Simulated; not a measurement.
The numbers below are computed, except where a source is named.
Problem. The mean radii <r> (bohr) of the occupied orbitals of an atom or ion are listed with their occupations. Code: a radial shooting solver on a logarithmic mesh with Libxc functionals. Model: Dirac Kohn-Sham, LDA (Slater exchange, Perdew-Wang correlation), spin-unpolarised, spherical densities, finite nucleus; Fermi nuclear charge, rms radius of each element as measured or else 0.836 A^(1/3) + 0.57 fm.

orbital  occ.      <r>
1s1/2       2  0.01530
2s1/2       2  0.06362
2p1/2       2  0.05197
2p3/2       4  0.06126
3s1/2       2   0.1653
3p1/2       2   0.1559
3p3/2       4   0.1727
3d3/2       4   0.1496
3d5/2       6   0.1547
4s1/2       2   0.3621
4p1/2       2   0.3618
4p3/2       4   0.3962
4d3/2       4   0.3963
4d5/2       6   0.4069
4f5/2       6   0.4037
4f7/2       8   0.4089
5s1/2       2   0.7387
5p1/2       2   0.7641
5p3/2       1   0.8211
5f5/2       1    1.020

Name the element and its charge. Open shells, if any, fill j = l - 1/2 first.

Solution. Z = 85, astatine, charge +19: At19+ in [Kr] 4d10 4f14 5s2 5p3 5f1. The 1s radius gives Z: for a bare nucleus <r> = (2 gamma + 1)/(2Z) with gamma = sqrt(1 - (Z/c)^2), 0.01511 bohr for Z = 85, and screening makes it slightly larger (0.01530 here). The occupations add up to 66, and the charge is Z minus that.

The run behind this took 0.14 s on one thread (processor not recorded).
